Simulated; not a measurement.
PBE exchange is replaced step by step with exact exchange (0 % is PBE, 25 % PBE0; no dispersion term), basis def2-SVP. System: trans-Pt(CN)2(AsH3)2 (C2H6As2N2Pt). The state is a singlet with charge 0. Geometry: r2SCAN-D4/def2-SVP, each spin state at its own.

Geometry of the singlet:

Cartesian coordinates in Å:
```
Pt 0.000 -0.005 0.008
C 0.070 -1.059 1.712
N 0.111 -1.675 2.707
As 1.232 1.766 1.041
H 0.935 3.169 0.593
H 2.723 1.727 0.844
H 1.153 1.898 2.536
C -0.069 1.050 -1.697
N -0.109 1.665 -2.692
As -1.232 -1.766 -1.041
H -1.024 -1.976 -2.514
H -2.730 -1.634 -0.993
H -1.060 -3.160 -0.505
```

In the def2 sets Pt takes a core potential; there is no spin–orbit coupling. The name describes the singlet; other states may take another shape.

| exact exchange (%) | HOMO (eV) | LUMO (eV) | gap (eV) | triplet − singlet (kJ/mol) |
| --- | --- | --- | --- | --- |
| 10 | -6.75 | -2.21 | 4.55 | 243.6 |
| 40 | -8.41 | -1.11 | 7.30 | 263.7 |

**Question.** Estimate the row for 15 %.

**Answer.** 
```
exact exchange (%)  HOMO (eV)  LUMO (eV)  gap (eV)  triplet − singlet (kJ/mol)
                15      -7.02      -2.03      5.00                       247.7
```

Run times: 6 timed runs behind this (inputs of 13 atoms) took 4.9 to 11 s of wall time each (median 7.5 s), on 4 threads of Arm Neoverse V1. Launch command: `dft run in.yaml --threads 4 --pin off --events-out ev --progress --plain --max-ram 8704MiB`. The hosts were shared, and the program was a development build.
